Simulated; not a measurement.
Ac II, configuration [Rn] 7s2 (the NIST ground configuration).

Method: non-relativistic Kohn-Sham, Wu-Cohen GGA, spin-polarised, spherical densities, point nucleus; relativity is left out, which matters for an element this heavy; computed with a radial shooting solver on a logarithmic mesh with Libxc functionals.

Energy parts (eV):
part                       energy
total                  -645585.09
kinetic                 645450.54
electron-nucleus      -1531239.99
Hartree                 251390.17
exchange-correlation    -11185.80

Orbitals (lengths in bohr, moments of r in powers of bohr; <r^-3> diverges for s and p1/2):
orbital  occ.  eigenvalue (eV)  <r^-3>
1s          2        -93751.48       -
2s          2        -16140.54       -
2p          6        -15597.35   25360
3s          2        -4017.923       -
3p          6        -3754.112    5693
3d         10        -3260.695    1031
4s          2        -992.6495       -
4p          6        -872.6100    1439
4d         10        -649.2213   237.4
4f         14        -341.5163   59.29
5s          2        -217.6512       -
5p          6        -172.7141   325.3
5d         10         -95.2451   43.39
6s          2         -39.8457       -
6p          6         -27.4014   53.66
7s          2          -8.5109       -

The highest occupied level is 7s at -8.511 eV. The density falls to 0.001 e/bohr^3 at r = 5.39 bohr. For comparison, the ionisation energy in NIST's Atomic Spectra Database is 11.75 eV (semi-empirical). In exact Kohn-Sham theory the highest level is minus the ionisation energy, but local and semilocal functionals leave it too shallow, through self-interaction and a potential that decays too fast; potentials with the right tail come closer. Summed over all electrons, <r^2> = 97.29 bohr^2, which gives a Langevin (diamagnetic) susceptibility term of -77.1 x 10^-6 cm^3/mol. The electron density at the nucleus is 5.082e+05 e/bohr^3. Virial ratio -V/T = 2.00021.

Time and hardware: the run behind this took 0.15 s (wall time) on one thread (processor not recorded).
